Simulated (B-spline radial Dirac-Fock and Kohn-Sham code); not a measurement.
Ac³⁺: eigenvalues, ΔSCF and the reference

System: Ac³⁺, [Xe] 4f14 5d10 6s2 6p6.

The density-functional columns are spherical, spin-unpolarised Dirac-Kohn-Sham results without Breit or QED terms: −ε is minus the orbital energy of the initial state and ΔSCF the difference of two total energies. The reference in the last column comes from ΔSCF Dirac-Fock with Breit, self-energy and vacuum polarisation, finite nucleus, configuration average. All numbers are from a radial finite-basis atomic code, in eV; a selection of levels is shown. For the 1s level of heavy atoms much of the gap between ΔSCF and the reference is the Breit and QED part, -655.2 eV here; for other levels the error of the functional can be larger.

```
level    PBE −ε  PBE ΔSCF    LDA −ε  LDA ΔSCF  Dirac-Fock
    K  106779.0  107512.9  106699.5  107430.6    106782.5
   L1   19711.0   19851.6   19698.3   19839.3     19883.1
   L2   19002.2   19185.8   18995.9   19179.7     19112.9
   L3   15752.7   15898.3   15749.8   15895.6     15901.1
   M1    4930.8    4974.7    4927.5    4971.5      5040.1
   M2    4605.5    4653.0    4604.0    4651.7      4693.5
   M3    3863.5    3904.9    3863.0    3904.5      3953.3
   M4    3336.2    3385.9    3336.4    3386.2      3402.4
   M5    3183.1    3230.7    3183.3    3231.1      3251.9
   N1    1241.3    1262.2    1239.6    1260.5      1306.8
   N2    1095.6    1116.5    1094.8    1115.7      1151.9
   N3     905.5     924.8     904.7     924.0       960.7
   N4     670.1     689.4     669.9     689.3       711.5
   N5     634.8     653.7     634.7     653.6       676.1
   N6     326.3     345.6     326.7     346.1       347.3
   N7     317.4     336.6     317.8     337.0       338.7
   O1     283.1     294.6     283.4     294.9       309.2
   O2     228.2     239.3     228.6     239.7       248.8
   O3     185.6     195.9     185.6     195.9       206.3
   O4     105.2     114.6     105.4     114.8       114.8
   O5     99.03     108.2     99.20     108.4       108.5
   P1     61.82     68.28     62.15     68.64       70.47
   P2     46.37     52.32     46.67     52.65       51.31
   P3     39.33     44.77     39.54     45.00       43.86
```

**Question.** Order the estimates of the K (1s) level by their distance from the Dirac-Fock value, nearest first.
A. PBE ΔSCF
B. LDA −ε
C. LDA ΔSCF
D. PBE −ε

**Answer.** D (3.5 eV), B (83.0 eV), C (648.1 eV), A (730.4 eV).

An eigenvalue near the reference for a deep level is a cancellation of errors: it lacks relaxation, carries self-interaction and omits Breit and QED terms.

For the outermost level NIST gives 44.8 ± 1.4 eV (semi-empirical); the differences from it are PBE −ε -5.47, PBE ΔSCF -0.03, LDA −ε -5.26, LDA ΔSCF +0.20, Dirac-Fock -0.94 eV.

Values without a named source are computed, but for edge energies of neutral atoms, which are taken from tables.
